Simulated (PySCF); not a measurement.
PySCF input:

```python
from pyscf import gto, scf, dft

mol = gto.M(
    atom='''
    Si    0.84824678   -0.59641019    0.04507869
    Cl   -0.79182118    0.65985134   -0.04806900
    H     0.77772322   -1.36293283    1.31430731
    H     0.80778190   -1.50479739   -1.12823590
    ''',
    basis='def2-tzvpd',
    charge=0,
    spin=1,
    verbose=4,
)

mf = dft.UKS(mol, xc='tpssh').density_fit(auxbasis='def2-universal-jkfit')
mf.grids.level = 3
mf.conv_tol = 1e-9
mf.max_cycle = 100
mf.max_memory = 1500
mf.kernel()
if not mf.converged:
    mf = mf.newton()
    mf.kernel(mf.make_rdm1())
for _ in range(2):
    mo, _, stable, _ = mf.stability(return_status=True)
    if stable:
        break
    mf.kernel(mf.make_rdm1(mo, mf.mo_occ))
mf.analyze()
```

### Question
What final total energy does it print?

### Answer
-750.94571 Eh (TPSSh/def2-TZVPD).

It need not be the lowest isomer of its formula.
